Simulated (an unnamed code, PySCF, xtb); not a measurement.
Reaction 4 R1 + R2 → 2 P1 + P2 + 2 P3, each structure at its B3LYP-D3(BJ)/def2-TZVP stationary point, reached from a drawn start (curvature not checked).
R1: H2 (SMILES [H][H]), charge 0, multiplicity 1.
P1: HCl (SMILES Cl), charge 0, multiplicity 1.
P2: NH3 (SMILES N), charge 0, multiplicity 1.
P3: SiH4 (SMILES [SiH4]), charge 0, multiplicity 1.
R2, Cl2H5NSi2 (SMILES [SiH3]N[SiH](Cl)Cl) (charge 0, multiplicity 1):
```xyz
10

Si     1.4430     0.0826     0.3040
N      0.0199    -0.3256    -0.5322
Si    -1.6229    -0.0372    -0.0356
Cl     2.9442    -1.1939    -0.2804
Cl     2.0874     2.0016    -0.0910
H      1.2302    -0.0102     1.7508
H      0.1538    -0.6538    -1.4804
H     -2.4245    -1.2756    -0.1609
H     -2.2682     1.0177    -0.8511
H     -1.5629     0.3944     1.3769
```

P less R. No zero-point or thermal terms. One arrangement of each flexible species, with no search for the lowest.

Cores are frozen in the correlated methods. CBS(a, b) extrapolates the correlation energy as X⁻³ and adds the Hartree–Fock energy of set b.

Run with the unnamed code (Gaussian basis) for Hartree–Fock, density functionals and correlated methods; PySCF for the D3/D4 terms; xtb for the GFN methods. No computed number here is a measurement.

The comparison value is 2.420 eV (MP2/CBS(cc-pV(T+d)Z, cc-pV(Q+d)Z) + ΔCCSD(T)/cc-pV(T+d)Z). It is a level with limits of its own, not the exact answer.

Q: Order these levels by how close they come to the comparison value for the reaction energy, closest first: GFN1-xTB, r2SCAN-D4/def2-TZVPP, PBE-D3(BJ)/def2-TZVPP, BLYP-D3(BJ)/def2-TZVPP, GFN2-xTB. Give each level's value less the comparison value.

A: BLYP-D3(BJ)/def2-TZVPP (-0.036 eV), r2SCAN-D4/def2-TZVPP (0.092 eV), PBE-D3(BJ)/def2-TZVPP (-0.139 eV), GFN1-xTB (-1.049 eV), GFN2-xTB (-1.367 eV)

The unnamed code is an electronic-structure program.
